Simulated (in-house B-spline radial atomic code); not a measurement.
**Ionising Rf+ with different functionals**

Computed with a radial B-spline atomic code at the basis-set limit: four-component Dirac-Coulomb Hamiltonian, Fermi nucleus of rms radius 5.95324 fm, spin-restricted, spherical fractional occupations for the functionals. The ionisation energy is the difference of two self-consistent energies, [Rn] 5f14 6d1 7s2 → [Rn] 5f14 7s2, without Breit or QED terms; ε is the level of the shell that loses the electron (mean over j). The electron is taken from both j subshells in proportion to 2j + 1, so the result is a j average, not the step between ground levels.

Hybrids are left out here: with spherical fractional occupations of an open shell their exact exchange keeps a self-interaction that integer-occupation calculations don't have.

| method | rung | ΔSCF (eV) | -ε(6d) (eV) |
| --- | --- | --- | --- |
| LDA VWN5 | LDA | 14.06 | 9.72 |
| relativistic LDA | LDA | 14.10 | 9.76 |
| LDA PW92 | LDA | 14.06 | 9.72 |
| LDA exchange-only | LDA | 12.79 | 8.52 |
| PBE | GGA | 13.71 | 9.42 |
| PBEsol | GGA | ? | ? |
| BLYP | GGA | ? | ? |
| RPBE | GGA | 13.60 | 9.32 |
| PW91 | GGA | 13.80 | 9.49 |
| BP86 | GGA | 13.90 | 9.59 |
| AM05 | GGA | 13.75 | 9.44 |
| OLYP | GGA | 13.47 | 9.18 |

What does BLYP give?

ΔSCF 13.64 eV, and -ε(6d) = 9.33 eV.

What does PBEsol give?

ΔSCF 13.79 eV, and -ε(6d) = 9.48 eV.

How do they compare with the NIST value?

NIST lists 14.35 eV ± 0.04 (tabulated theory, ground level to ground level). Errors run from -1.56 to -0.25 eV; relativistic LDA is closest (-0.25 eV), though others lie within the uncertainty of it, and part of that can be cancellation, since the calculations leave out Breit-QED terms, spin polarisation, the choice among j levels, multiplet and fine-structure energies.

Cost: 12 timed runs behind this took 2.2 to 2.8 s of wall time each (median 2.3 s), on one thread (processor not recorded).
